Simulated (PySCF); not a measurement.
**A small calculation by hand: oscillator strength and radiative lifetime**

Al(H)(Cl)2(NH3) (AlCl₂H₄N), SMILES N.[Cl][AlH][Cl] (of its parts, which are bonded in the computed structure), neutral, multiplicity 1.

Geometry optimised at PBE0-D3(BJ)/def2-SVP.

TDDFT-LC-ωPBE/def2-SVPD in PySCF puts the first singlet state with f over 0.02 at 7.98 eV (vertical), with the transition dipole (-0.201, 0.623, 0.000) in atomic units.

Task: Find the oscillator strength, the wavelength and the radiative lifetime that this transition would have in vacuum if emission retraced absorption.

Result: 
|μ|² = 0.4285 au, so |μ| = 1.66 D. ΔE = 7.98/27.211 = 0.2933 hartree. f = (2/3) ΔE |μ|² = 0.084 (the program prints 0.084).
λ = 1239.84/7.98 = 155 nm; ν = 64363 cm⁻¹.
Einstein's coefficient A = 0.6670 ν² f s⁻¹ (ν in cm⁻¹) = 2.3e8 s⁻¹, so τ = 1/A = 4.3 ns. This state is S1. The figure is the radiative limit of this one transition; relaxation, internal conversion, crossing to triplets and a medium change what is measured.
